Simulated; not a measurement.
`CC[O][GeH]([F])[F]` + CH₃SH → `C[S][GeH]([F])[F]` + `CCO`  (ligand exchange at a Ge–O bond)

Computed with an electronic-structure code on PBE0-D4/def2-TZVP structures; ΔE is electronic, products minus reactants. CCSD(T)/CBS is the MP2 limit (def2-TZVPP, def2-QZVPP) plus CCSD(T) − MP2 in def2-TZVPP, frozen cores. This one scheme is used for every species. DFT in def2-TZVPP. For Ge outer-core shells are correlated without core-valence functions, which leaves a few kJ/mol of doubt a bond. Scalar relativity is left out up to krypton. Each species was taken in one conformer, which may not be the lowest.

CCSD(T)/CBS gives -5.1 kJ/mol.

(1) Another level gave -16.6 kJ/mol. Which?
A. PBE/def2-TZVPP
B. HF/def2-TZVPP
C. RPA@PBE/def2-TZVPP
D. r2SCAN-D4/def2-TZVPP

(2) What do rigid-rotor, harmonic-oscillator terms from PBE0-D4/def2-TZVP frequencies (298.15 K, 1 bar) make of the CCSD(T)/CBS value? (Best estimate.)

Largest T1 diagnostic among the species: 0.012.

## Answers

(1) A. PBE -16.6, HF/def2-TZVPP 8.4, r2SCAN-D4 -8.9, RPA@PBE/def2-TZVPP 3.0 kJ/mol.

(2) Computed: ΔZPE = +7.1 kJ/mol, ΔH = +1.8 kJ/mol, ΔS = -3 J/(mol·K), ΔG = +2.7 kJ/mol. Modes under 50 cm⁻¹ make the entropy rough.

From BLYP to BHLYP (50 % exact exchange), in def2-TZVPP and without D4, ΔE moves by +6.3 kJ/mol. At CCSD(T), def2-SVP lies +12.0 kJ/mol from the extrapolated value and def2-TZVPP +5.3 kJ/mol. In def2-TZVPP, CCSD(T) changes the Hartree–Fock value by −8.1 kJ/mol (the triples alone add −1.8 kJ/mol) and MP2 changes it by −9.9 kJ/mol.

CCSD(T)/CBS has its own doubt, a few kJ/mol and more with outer-core shells, so smaller differences from it don't rank the levels.

Wall-clock times of runs on species here (6 to 12 atoms): PBE0-D4/def2-TZVPP single point (4 runs), 0.35 to 17 s each on 2 to 4 threads, plus one NVIDIA H100 GPU for one of the runs; PBE0-D4/def2-TZVP vibrational analysis (4 runs), 7.5 s to 2.6 min each on 2 to 4 threads, plus one NVIDIA H100 GPU for one of the runs. The processor was Intel Xeon 6975P-C (where recorded). Some hosts and some GPUs were shared with other jobs. The program was a development build.
